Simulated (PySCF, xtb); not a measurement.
C2H4OSe, SMILES C1[Se]CO1.

GFN2-xTB (xtb 6.7.1) at its own geometry gives an orbital gap of 2.72 eV and a dipole moment of 0.99 D.

The structure is a stationary point at PBE-D3(BJ)/def2-SVP. The structure was generated by enumeration, and PubChem lists no compound with its InChIKey, so it may never have been made.

Problem. What does PBE/def2-TZVP in PySCF give? (Estimate from the structure and the level; the computed values follow.)

Solution. gap 3.13 eV (levels -5.19 and -2.07 eV), dipole 0.14 D.
